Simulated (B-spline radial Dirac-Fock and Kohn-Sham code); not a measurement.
## Pu¹⁶⁺: scattering cross sections and density moments

System: the Pu¹⁶⁺ ion, 1s2 2s2 2p6 3s2 3p6 3d10 4s2 4p6 4d10 4f14 5s2 5p6 5d10.

The run's input, task.json:

```json
{"items": [{
  "Z": 94,
  "q": 16,
  "cfg": [[1, 0, 2], [2, 0, 2], [2, 1, 6], [3, 0, 2], [3, 1, 6], [3, 2, 10], [4, 0, 2], [4, 1, 6], [4, 2, 10], [4, 3, 14], [5, 0, 2], [5, 1, 6], [5, 2, 10]],
  "A": 244,
  "rrms": 5.8948,
  "do": ["scatter"],
  "s": [0.0, 0.05, 0.1, 0.15, 0.2, 0.25, 0.3, 0.35, 0.4, 0.45, 0.5, 0.6, 0.7, 0.8, 0.9, 1.0, 1.1, 1.2, 1.4, 1.6, 1.8, 2.0, 2.5, 3.0, 3.5, 4.0, 5.0, 6.0],
  "pz": [0, 0.1, 0.14, 0.19, 0.27, 0.37, 0.51, 0.71, 0.99, 1.4, 1.9, 2.6, 3.7, 5.1, 7.0, 9.7, 14.0, 19.0, 26.0, 36.0, 50.0],
  "hv_scatter": [1000, 2000, 10000, 17479.3, 20000, 30000, 200000, 1000000]
}]}
```

Run with: `python xray_run.py task.json out`

Model: relativistic Hartree-Fock (Dirac-Fock) wave functions, averaged over the configuration. Program: a radial B-spline solver.

- Sum of ⟨r⟩: 27.18 bohr
- Sum of ⟨r²⟩: 15.97 bohr²
- Sum of ⟨1/r⟩: 807.05 per bohr
- Langevin diamagnetic susceptibility: -12.7 × 10⁻⁶ cm³/mol
- Lamb shielding (α²/3)Σ⟨1/r⟩: 14330 ppm

Coherent scattering is the Thomson cross section weighted by f₀², without anomalous dispersion; incoherent scattering is Klein-Nishina weighted by S. The Lamb formula is the non-relativistic shielding expression. Electron correlation is left out. A dash stands where the photon energy is too low for the approximation behind that column; near and below the binding energies the other columns are rough too.

```
hν (keV)  coherent (b)  incoherent (b)  incoherent per electron (b)
       1          4008               –                            –
       2          3895               –                            –
      10          2167           9.292                        0.119
 17.4793          1273           15.80                        0.203
      20          1091           17.44                        0.224
      30         647.5           22.28                        0.286
     200         31.39           28.49                        0.365
    1000         1.554           16.23                        0.208
```

Incoherent scattering overtakes coherent scattering between 200 and 1000 keV.

Values without a named source are computed, but for edge energies of neutral atoms, which are taken from tables.
